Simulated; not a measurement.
Reactions of CH₇AlGeO, SMILES `C[O][AlH][GeH3]`.

Program: an electronic-structure code. Geometries: PBE0-D4/def2-TZVP. ΔE: electronic, gas phase. CCSD(T)/CBS adds triple-zeta CCSD(T) − MP2 to the extrapolated MP2 energy (def2 sets, frozen cores). This one scheme is used for every species. DFT in def2-TZVPP. Elements past krypton have def2 core potentials. For Ga, Ge, Sn outer-core shells are correlated without core-valence functions, which leaves a few kJ/mol of doubt a bond. Scalar relativity is left out up to krypton. Each species was taken in one conformer, which may not be the lowest.

```csv
reaction,CCSD(T)/CBS(def2) (eV)
`C[O][AlH][GeH3]` + `[F][Sn]([F])([F])[SiH3]` → `[SiH3][AlH][GeH3]` + `C[O][Sn]([F])([F])[F]`,?
`C[O][AlH][GeH3]` + `N[SiH2][SiH3]` → `[AlH2][GeH3]` + `CO[SiH2][SiH2]N`,0.67
`C[O][AlH][GeH3]` + `C=C(N)O` → `C=C(N)[O][GeH3]` + `C[O][AlH2]`,0.10
`C[O][AlH][GeH3]` + `OBS` → `C[O][AlH][BH]S` + `[OH][GeH3]`,1.56
`C[O][AlH][GeH3]` + `N[SiH2]S` → `C[O][AlH][SiH2]S` + `[NH2][GeH3]`,0.84
`C[O][AlH][GeH3]` + `BCBC` → `B[CH2][AlH][GeH3]` + `CBOC`,?
`C[O][AlH][GeH3]` + SiH₄ → `[SiH3][AlH][GeH3]` + CH₃OH,1.40
`C[O][AlH][GeH3]` + `CC#CO` → `CC#C[O][GeH3]` + `C[O][AlH2]`,?
`C[O][AlH][GeH3]` + `[CH3][Ga]([Cl])[Cl]` → `[Cl][AlH][GeH3]` + `C[O][Ga]([CH3])[Cl]`,0.36
`C[O][AlH][GeH3]` + `F[SiH2][SiH](F)S` → `F[SiH2][AlH][GeH3]` + `CO[SiH](F)S`,0.22
```

**Question.** Fill in the missing values. (An estimate is asked.)

**Answer.** Computed: `C[O][AlH][GeH3]` + `[F][Sn]([F])([F])[SiH3]` → `[SiH3][AlH][GeH3]` + `C[O][Sn]([F])([F])[F]`: +1.80 eV; `C[O][AlH][GeH3]` + `BCBC` → `B[CH2][AlH][GeH3]` + `CBOC`: -0.31 eV; `C[O][AlH][GeH3]` + `CC#CO` → `CC#C[O][GeH3]` + `C[O][AlH2]`: -0.04 eV.

Largest T1 diagnostic: 0.015, for `C[O][AlH][BH]S`.

Wall-clock times of runs on species here (5 to 14 atoms): PBE0-D4/def2-TZVPP single point (29 runs), 0.4 to 13 s each on 2 to 4 threads; CCSD(T)/def2-TZVPP single point (29 runs), 1 s to 8.6 min each on 2 to 4 threads, plus one NVIDIA H100 GPU for one of the runs. They ran on various AMD EPYC, Arm Neoverse and Intel Xeon processors (where recorded). Some hosts and some GPUs were shared with other jobs. The program was a development build.
